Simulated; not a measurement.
The numbers below are computed, except where a source is named.
Valence configurations of Rg (all share [Rn]). Code: a radial shooting solver on a logarithmic mesh with Libxc functionals. Model: scalar-relativistic Kohn-Sham, r2SCAN, spin-polarised, spherical densities, finite nucleus; open shells are filled with parallel spins first (spin-orbit coupling, left out, can overturn this in heavy ions); meta-GGA in the generalised Kohn-Sham scheme; Fermi nuclear charge, rms radius 6.05 fm (estimated from 0.836 A^(1/3) + 0.57 fm). Energies are relative to 5f14 6d10 7s1; eigenvalues in eV for spin up.

5f14 6d10 7s1: E (eV) 0.000; moment (Bohr magnetons) 1; e(5f) -63.988; e(6d) -6.772; e(7s) -9.055
5f14 6d10 7p1: E (eV) 8.403; moment (Bohr magnetons) 1; e(5f) -66.604; e(6d) -8.987; e(7p) -2.092
5f14 6d9 7s2: E (eV) -1.602; moment (Bohr magnetons) 1; e(5f) -65.854; e(6d) -7.958; e(7s) -9.427
5f12 6d10 7s2 7p1: E (eV) 134.45; moment (Bohr magnetons) 3; e(5f) -84.302; e(6d) -13.478; e(7p) -2.373; e(7s) -12.475
5f13 6d10 7p2: E (eV) 77.127; moment (Bohr magnetons) 3; e(5f) -77.437; e(6d) -13.082; e(7p) -3.444
5f14 6d9 7s1 7p1: E (eV) 6.176; moment (Bohr magnetons) 3; e(5f) -68.305; e(6d) -10.460; e(7p) -2.379; e(7s) -11.915
5f12 6d10 7s1 7p2: E (eV) 143.37; moment (Bohr magnetons) 5; e(5f) -86.327; e(6d) -15.528; e(7p) -3.762; e(7s) -14.596
5f14 6d9.5 7s1.5: E (eV) -0.788; moment (Bohr magnetons) 1; e(5f) -64.914; e(6d) -7.357; e(7s) -9.244
5f13 6d9 7s2 7p1: E (eV) 67.807; moment (Bohr magnetons) 3; e(5f) -77.327; e(6d) -12.635; e(7p) -2.406; e(7s) -12.418
5f13 6d9 7s1 7p2: E (eV) 76.165; moment (Bohr magnetons) 5; e(5f) -79.317; e(6d) -14.643; e(7p) -3.759; e(7s) -14.474

A standard periodic table (an extrapolation for this element) lists [Rn] 5f14 6d10 7s1 as the ground configuration; this level of theory puts 5f14 6d9 7s2 lower, by 1.602 eV. The energies are those of spherical high-spin densities, not of single terms.

Cost: 10 timed runs behind this took 0.42 to 0.46 s of wall time each (median 0.43 s), on one thread (processor not recorded).
